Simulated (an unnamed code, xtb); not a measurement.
## C3H7ClGe: 4 structures ranked

4 gas-phase structures of C3H7ClGe, from a drawn sample of its isomers (lower ones may exist). Each was relaxed with GFN2-xTB; where two conformers were screened, the lower at r2SCAN-D4/def2-SVP is listed:

A. `[Cl][GeH]1[CH2]C[CH2]1`, a singlet
B. `C/C=[C](\Cl)[GeH3]`, a singlet
C. `C=C[CH2][GeH2][Cl]`, a singlet
D. `C=[C](C)[GeH2][Cl]`, a singlet

Q: Make a reasoned guess at their ranking by r2SCAN-D4/def2-SVP single-point energy.

A: Calculated order at r2SCAN-D4/def2-SVP: A (0.0), D (20.7), C (23.2), B (143.0) kJ/mol. Less than 1 kcal/mol parts D and C, so the order within that pair means little.

Energies above the lowest of each column, in kJ/mol; the last columns are at B3LYP/def2-SVP geometries and were run for some of them only (a dash: not run or not comparable):

```json
{"structure": "A", "GFN2-xTB": "0.0", "HF/STO-3G": "0.0", "r2SCAN-D4/def2-SVP": "0.0", "B3LYP/def2-SVP": "0.0", "CCSD(T)/def2-SVP + ΔMP2/def2-TZVPP": "0.0"}
{"structure": "D", "GFN2-xTB": "9.2", "HF/STO-3G": "88.4", "r2SCAN-D4/def2-SVP": "20.7", "B3LYP/def2-SVP": "5.9", "CCSD(T)/def2-SVP + ΔMP2/def2-TZVPP": "13.0"}
{"structure": "C", "GFN2-xTB": "14.0", "HF/STO-3G": "96.9", "r2SCAN-D4/def2-SVP": "23.2", "B3LYP/def2-SVP": "6.9", "CCSD(T)/def2-SVP + ΔMP2/def2-TZVPP": "15.3"}
{"structure": "B", "GFN2-xTB": "123.8", "HF/STO-3G": "221.5", "r2SCAN-D4/def2-SVP": "143.0", "B3LYP/def2-SVP": "–", "CCSD(T)/def2-SVP + ΔMP2/def2-TZVPP": "–"}
```

Every level run on A puts it lowest or level with the lowest. Flexible structures stand in one conformer each, not always the lowest. Frequencies (GFN2-xTB) were run for A, C, D alone. ΔMP2 is the change of the MP2 energy from the smaller to the larger basis.

Over these structures GFN2-xTB departs from r2SCAN-D4/def2-SVP by 5.3 kJ/mol on average once a common shift is removed. The r2SCAN-D4/def2-SVP energy: about 2.5 s on a shared host (unnamed code, xtb 6.7.1).
